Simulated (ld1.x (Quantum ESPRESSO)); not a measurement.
## hydrogen: ultrasoft pseudisation with PBE, scalar-relativistic reference atom.

- Element: H
- Generator: ld1.x (Quantum ESPRESSO) 7.5
- Type: ultrasoft
- Functional: PBE
- Relativity: scalar-relativistic
- Frozen core: none
- Valence charge: 1
- Reference configuration: 1s1
- Partial waves: 1s (bound): rcut 0.75, rcutus 1.00 bohr; 1s channel at 0.55 Ry: rcut 0.75, rcutus 1.00 bohr; 2p channel at -0.05 Ry: rcut 0.90, rcutus 1.00 bohr; 2p channel at 1.1 Ry: rcut 0.90, rcutus 1.00 bohr
- Local potential: all-electron potential smoothed inside 1.00 bohr (lloc = -2)
- Core correction: none
- Augmentation charge: PSQ, inside the norm-conserving radii

All-electron outer shells of the reference configuration (PBE, scalar-relativistic, ld1.x):

```json
{"shell": "1s", "level (eV)": "-6.49", "outermost node (bohr)": "–", "outermost maximum (bohr)": "1.03"}
```

(1) Estimate the cutoffs (Ry, on a coarse ladder) from which the occupation-weighted sum of valence levels, in a spherical-Bessel basis at the reference potential, stays within 10 and 1 mRy of its value at 400 Ry.

(2) What does a ghost test show?

(3) Is the overlap operator S = 1 + Σ q|β⟩⟨β| positive definite (Bessel basis up to 400 Ry)?

Results:

(1) 18 Ry and 35 Ry.

(2) No extra level below or beside the all-electron valence levels (s, p, d, f tested).

(3) Yes: its lowest eigenvalue is 0.99 (s channel).

The calculation behind this took 0.55 s of wall time on one thread (processor not recorded).
